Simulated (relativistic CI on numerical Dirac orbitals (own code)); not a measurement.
**One change at a time: Pa LIV**

Base calculation: Dirac-Coulomb-Breit CI, KLI orbitals optimised for each configuration, a model potential for QED, unscaled Slater integrals.

Configurations in the expansion (outside the closed core [Ar] 3d10): 4s²4p⁶4d², 4s²4p⁶4d4f, 4s²4p⁵4d³, 4s²4p⁵4d²4f, 4s4p⁶4d³, 4s4p⁶4d²4f, 4s²4p⁶4f5s, 4s²4p⁶4d5s, 4s²4p⁶4d5p, 4s²4p⁶4d5d, 4s²4p⁵4d²5s, 4p⁶4d³4f, 4s²4p⁶4d5f, 4s4p⁶4d4f5s, 4s²4p⁶4d5g, 4s²4p⁶5s5p, 4s²4p⁵4d²5d, 4s4p⁶4d²5s, 4s²4p⁶4d6s, 4s²4p⁶4d6d, 4s²4p⁶4f², 4s²4p⁵4f³, 4s4p⁶4f³, 4p⁶4d⁴, 4p⁵4d⁵, 4p⁵4d⁴4f, 4s²4p⁶4f5p, 4s²4p⁵4f²5p, 4s4p⁶4f²5p, 4s²4p⁶5s², 4s²4p⁵4f5s², 4s4p⁶4f5s², 4s²4p⁶5p², 4s²4p⁵4f5p², 4s4p⁶4f5p², 4p⁶4d³5s, 4p⁵4d⁴5s, 4p⁵4d³4f5s, 4s4p⁶4d5s², 4s4p⁵4d4f5s², 4p⁶4d4f5s². Double excitations out of closed p, d and f shells are left out; levels of such configurations are missing from the list, as are those of other unlisted configurations, and high levels can miss mixing partners. These lack a partner that the ground configuration has and come out too high: 4s²4p⁵4d²5s, 4s²4p⁵4d²5d, 4s4p⁶4d²5s.

Variants: (1) P86 correlation estimate; (2) Breit term removed; (3) only the first 3 configurations. Shifts of the energy above 4s²4p⁶4d² ³F2, in cm⁻¹, for the lowest level and the first level of each name with at least 55 % of one term (blank where a level changes its place among those of its configuration and J or its character, or is not in the variant):

| Level | Base | Δ(1) | Δ(2) | Δ(3) |
| --- | --- | --- | --- | --- |
| 4s²4p⁶4d² ³F2 | 0 | 0 | 0 | 0 |
| 4s²4p⁶4d² ³P0 | 99622 | -7 | -1280 | +1842 |
| 4s²4p⁶4d² ³F3 | 440309 | +5 | +8359 | -206 |
| 4s²4p⁶4d² ³P1 | 500387 | +3 | +6860 | +2873 |
| 4s²4p⁶4d² ¹G4 | 501210 | +9 | +9713 | +2059 |
| 4s²4p⁶4d² ³F4 | 915757 | +9 | +16964 | +867 |
| 4s²4p⁶4d² ¹S0 | 1057750 | -33 | +14104 | -1268 |
| 4s²4p⁶4d4f ³H°4 | 2579131 | +16545 | +15002 | -26766 |
| 4s²4p⁵4d³ ³P°1 | 2725601 | +1871 | +22268 | -28240 |
| 4s²4p⁵4d³ ³I°7 | 2732246 | +1841 | +27804 | -24550 |

At this charge energies of transitions that change n are usually good to better than 1 %, and those within a shell (Δn = 0) to a few per cent.

Ionisation energy from the two ground configurations alone: base 3119.27 eV; P86 correlation estimate 3121.31 eV; Breit term removed 3122 eV. The NIST ASD value (theoretical) is 3119 eV.

LS names give the leading component of a level, which can be under half, so a name can repeat, a term be missing and a line seem to break the LS rules.

Cost: 4 timed runs behind this took 0.24 to 12 s of wall time each, on one thread of Arm Neoverse V1 or Intel Xeon 6975P-C (Granite Rapids). The hosts were shared with other jobs, which can slow a run.
